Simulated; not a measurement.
Values are calculated unless marked as measured or tabulated.
All-electron atom: Cm in [Rn] 5f7 6d2 7s1 (not the ground configuration).

Level of theory: scalar-relativistic Kohn-Sham, r2SCAN, spin-polarised, spherical densities, finite nucleus; open shells are filled with parallel spins first (spin-orbit coupling, left out, can overturn this in heavy ions); meta-GGA in the generalised Kohn-Sham scheme; Fermi nuclear charge, rms radius 5.8153 fm (a radial shooting solver on a logarithmic mesh with Libxc functionals).

Energy parts (Ry):
| part | energy |
|---|---|
| total | -62406.4783 |
| kinetic | 74682.3058 |
| electron-nucleus | -159143.5148 |
| Hartree | 23075.6575 |
| exchange-correlation | -1020.9267 |

Orbitals (lengths in bohr, moments of r in powers of bohr; r(max) is where P^2 peaks; r(90%) holds 90 % of the orbital's charge):
\begin{tabular}{lrrrrrr}
orbital & occ. & eigenvalue (Ry) & r(90%) & r(max) & <r^2> & <r^4> \\ \hline
1s up & 1 & -9469.673 & 0.0238 & 0.007508 & 0.0002317 & 1.558e-07 \\
1s down & 1 & -9469.673 & 0.0238 & 0.007508 & 0.0002317 & 1.558e-07 \\
2s up & 1 & -1803.010 & 0.0841 & 0.04517 & 0.003440 & 0.00002087 \\
2s down & 1 & -1803.008 & 0.0841 & 0.04517 & 0.003440 & 0.00002087 \\
2p up & 3 & -1475.177 & 0.0830 & 0.03908 & 0.003149 & 0.00001987 \\
2p down & 3 & -1475.175 & 0.0830 & 0.03908 & 0.003149 & 0.00001987 \\
3s up & 1 & -462.7841 & 0.204 & 0.1282 & 0.02202 & 0.0007330 \\
3s down & 1 & -462.6966 & 0.204 & 0.1282 & 0.02202 & 0.0007328 \\
3p up & 3 & -372.4036 & 0.215 & 0.1320 & 0.02403 & 0.0009046 \\
3p down & 3 & -372.3115 & 0.215 & 0.1320 & 0.02403 & 0.0009044 \\
3d up & 5 & -298.7105 & 0.203 & 0.1083 & 0.02011 & 0.0007043 \\
3d down & 5 & -298.6394 & 0.203 & 0.1082 & 0.02011 & 0.0007040 \\
4s up & 1 & -121.6059 & 0.427 & 0.2848 & 0.1006 & 0.01445 \\
4s down & 1 & -121.5637 & 0.427 & 0.2849 & 0.1007 & 0.01447 \\
4p up & 3 & -92.02929 & 0.466 & 0.3062 & 0.1186 & 0.02047 \\
4p down & 3 & -92.00241 & 0.466 & 0.3063 & 0.1187 & 0.02047 \\
4d up & 5 & -63.85247 & 0.494 & 0.3089 & 0.1289 & 0.02548 \\
4d down & 5 & -63.81831 & 0.494 & 0.3090 & 0.1289 & 0.02544 \\
4f up & 7 & -34.70906 & 0.505 & 0.2667 & 0.1251 & 0.02752 \\
4f down & 7 & -34.63563 & 0.504 & 0.2669 & 0.1250 & 0.02739 \\
5s up & 1 & -27.78829 & 0.869 & 0.5874 & 0.4246 & 0.2518 \\
5s down & 1 & -27.53720 & 0.865 & 0.5856 & 0.4210 & 0.2475 \\
5p up & 3 & -18.53595 & 0.987 & 0.6539 & 0.5414 & 0.4170 \\
5p down & 3 & -18.18723 & 0.982 & 0.6513 & 0.5363 & 0.4097 \\
5d up & 5 & -9.11754 & 1.17 & 0.7324 & 0.7378 & 0.8189 \\
5d down & 5 & -8.69070 & 1.17 & 0.7290 & 0.7328 & 0.8132 \\
5f up & 7 & -0.54437 & 1.96 & 0.9157 & 1.838 & 7.813 \\
5f down & 0 & -0.11341 & 2.07 & 0.9145 & 2.046 & 11.72 \\
6s up & 1 & -4.22723 & 1.92 & 1.234 & 2.028 & 5.938 \\
6s down & 1 & -3.86245 & 1.95 & 1.243 & 2.095 & 6.375 \\
6p up & 3 & -1.97538 & 2.44 & 1.481 & 3.197 & 15.63 \\
6p down & 3 & -1.69478 & 2.47 & 1.497 & 3.281 & 16.35 \\
6d up & 2 & -0.15405 & 5.15 & 2.254 & 12.37 & 322.2 \\
7s up & 1 & -0.35942 & 5.58 & 3.257 & 16.37 & 414.9 \\
\end{tabular}

The highest occupied level is 6d up at -2.096 eV. The electron density at the nucleus is 9.647e+06 e/bohr^3 (large components only). Summed over all electrons, <r^2> = 93.34 bohr^2, which gives a Langevin (diamagnetic) susceptibility term of -73.9 x 10^-6 cm^3/mol. The density falls to 0.001 e/bohr^3 at r = 5.06 bohr. The spin density at the nucleus is 187.7 e/bohr^3 (1s 1.2, 2s -2.7, 3s -36.8, 4s 49.4, 5s -151.1, 6s 112.9, 7s 215.0). Spin moment in Bohr magnetons: 10.

Run time: the run behind this needed 0.4 s of wall time on one thread (processor not recorded).
